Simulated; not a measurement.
A set of 12 reactions (group exchange), with CCSD(T)/CBS values in kJ/mol:

```csv
reaction,ΔE
`C[SiH2]Cl` + `C[CH]([AlH2])CO` → `C[CH]([AlH2])[SiH2]Cl` + `CCO`,-31.4
`CBF` + `[GaH2][SnH3]` → `C[BH][SnH2][GaH2]` + H–F,144.9
`C[BH][ZnH]` + `C=C(C)F` → `C/C(F)=[CH]\[ZnH]` + `BC`,-28.3
`[AlH2][O][SiH2][AlH2]` + `FC[SiH2][SiH3]` → `F[CH]([AlH2])[SiH2][SiH3]` + `[AlH2][O][SiH3]`,-2.8
`[AlH2][O][SnH2][SiH3]` + `CF` → `F[CH2][SnH2][SiH3]` + `[OH][AlH2]`,67.5
`S=C=[N][GeH3]` + `CC(F)CF` → `FC[CH](F)[GeH3]` + `CN=C=S`,114.4
`[OH][Al]([OH])[SiH3]` + `C=O` → `O=[CH][Al]([OH])[SiH3]` + H₂O,156.7
`O[CH2][GeH2][SiH3]` + `C=C(N)N` → `[NH2][GeH2][CH2]O` + `C=C(N)[SiH3]`,-21.5
`N#COC(O)O` + `CCO` → `N#CCCO` + `OC(O)O`,-79.7
`[NH2][In]([NH2])[SH]` + `FC1(S)CO1` → `[NH2][In]([SH])[SH]` + `NC1(F)CO1`,-101.1
`O[SiH2]C#[C][GeH3]` + CH₃SH → `O[SiH2]CS` + `C#[C][GeH3]`,36.3
`C[SiH2]Cl` + `[F][AlH2]` → `[F][AlH][SiH2]Cl` + CH₄,1.3
```

Program: an electronic-structure code. Geometries: PBE0-D4/def2-TZVP. ΔE: electronic, gas phase. CCSD(T)/CBS adds triple-zeta CCSD(T) − MP2 to the extrapolated MP2 energy (def2 sets, frozen cores). This one scheme is used for every species. DFT in def2-TZVPP. B3LYP here is the variant with VWN-RPA as its local correlation; programs differ in this. def2 core potentials past Kr. For Ga, Ge, In, Sn outer-core shells are correlated without core-valence functions, which leaves a few kJ/mol of doubt a bond. Scalar relativity is left out up to krypton. Each species was taken in one conformer, which may not be the lowest. Close contacts that the SMILES don't draw, and that count in the energies: Cl···Al 2.56 Å in `C[CH]([AlH2])[SiH2]Cl`.

Problem. Give the mean, mean absolute and largest difference (level minus CCSD(T)/CBS, kJ/mol) for: PBE-D4, r2SCAN-D4, PBE0-D4, B3LYP-D4, PBE, PBE0, MP2/def2-TZVPP, SCS-MP2/def2-TZVPP, CCSD/def2-TZVPP, CCSD(T)/def2-TZVPP, MP2/def2-QZVPP, SCS-MP2/def2-QZVPP, HF/CBS(def2), CCSD/CBS(def2). (An estimate is asked.)

Solution. The calculation gave: 
```tsv
level	mean	mean absolute	largest
PBE-D4	-0.9	9.9	22.9
r2SCAN-D4	2.5	6.3	21.1
PBE0-D4	0.0	8.1	15.4
B3LYP-D4	2.4	5.3	15.7
PBE	0.7	10.7	22.2
PBE0	1.4	8.9	17.1
MP2/def2-TZVPP	0.2	4.6	-10.3
SCS-MP2/def2-TZVPP	2.4	5.3	11.5
CCSD/def2-TZVPP	2.3	3.8	12.3
CCSD(T)/def2-TZVPP	1.2	2.5	8.7
MP2/def2-QZVPP	-0.4	4.0	-9.6
SCS-MP2/def2-QZVPP	1.9	4.9	7.6
HF/CBS(def2)	10.9	14.8	41.6
CCSD/CBS(def2)	1.1	2.3	-4.1
```

The largest T1 diagnostic in the set is 0.016, for `CN=C=S` (customary mark 0.02).

CCSD(T)/CBS is a level of theory with its own doubt, and the functionals carry their triple-zeta basis error, so these figures describe this set and don't rank the functionals.

Wall-clock times of runs on species here (2 to 14 atoms): PBE-D4/def2-TZVPP single point (46 runs), 0.2 to 12 s each on 2 to 4 threads, plus one NVIDIA H100 GPU for one of the runs; r2SCAN-D4/def2-TZVPP single point (46 runs), 0.45 to 15 s each on 2 to 4 threads, plus one NVIDIA H100 GPU for one of the runs; MP2/def2-QZVPP single point (31 runs), 4.2 to 41 s each on 2 to 4 threads, plus one NVIDIA H100 GPU for one of the runs; PBE0-D4/def2-TZVP vibrational analysis (36 runs), 0.8 s to 3.1 min each on 2 to 4 threads, plus one NVIDIA H100 GPU for one of the runs. They ran on various AMD EPYC, Arm Neoverse and Intel Xeon processors (where recorded). Some hosts and some GPUs were shared, so the times are rough. The program was a development build.
